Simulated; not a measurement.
Gas-phase electronic energies from the program, PBE0-D4/def2-TZVP geometries. CCSD(T)/CBS adds triple-zeta CCSD(T) − MP2 to the extrapolated MP2 energy (def2 sets, frozen cores). Functionals use def2-TZVPP. For Ge outer-core shells are correlated without core-valence functions, which leaves a few kJ/mol of doubt a bond. Scalar relativity is left out up to krypton. One conformer a species, not always the lowest.

`F[Si](F)(F)[GeH3]` + `CN[SiH2]F` → `C[N]([GeH3])[SiH2]F` + `F[SiH](F)F`  (cleavage of the Ge–Si bond)

**Question.** Is it downhill or uphill in electronic energy at CCSD(T)/CBS, and by how much? (Estimate.)

**Answer.** Computed: Downhill: ΔE = -1.2 kcal/mol.

**Question.** What do these levels give: revPBE-D4, B97M-V, r2SCANh-D4, r2SCAN0-D4, HF/def2-TZVPP, SCS-MP2/def2-QZVPP? (Best estimate.)

**Answer.** Computed: revPBE-D4 2.8, B97M-V 0.9, r2SCANh-D4 1.3, r2SCAN0-D4 1.0, HF/def2-TZVPP -2.2, SCS-MP2/def2-QZVPP -3.7 kcal/mol.

Largest T1 diagnostic among the species: 0.012.

From PBE to PBE0 (25 % exact exchange), in def2-TZVPP and without D4, ΔE moves by −1.4 kcal/mol. The D4 term adds −1.4 kcal/mol with B3LYP and −0.8 kcal/mol with PBE0; it sums over pairs of atoms, weighted by their polarisabilities, and B3LYP, whose exchange is more repulsive, gets the larger term.

B3LYP here is the variant with VWN-RPA as its local correlation; programs differ in this.

Wall times of runs on species here (5 to 13 atoms): revPBE-D4/def2-TZVPP single point (4 runs), 1.1 to 9.5 s each on 2 to 4 threads, plus one NVIDIA H100 GPU for one of the runs; PBE0-D4/def2-TZVP vibrational analysis (4 runs), 37 s to 3.2 min each on 2 to 4 threads, plus one NVIDIA H100 GPU for one of the runs. They ran on AMD EPYC 7R13 or Arm Neoverse V1 (where recorded). Some hosts and some GPUs were shared with other jobs. The program was a development build.
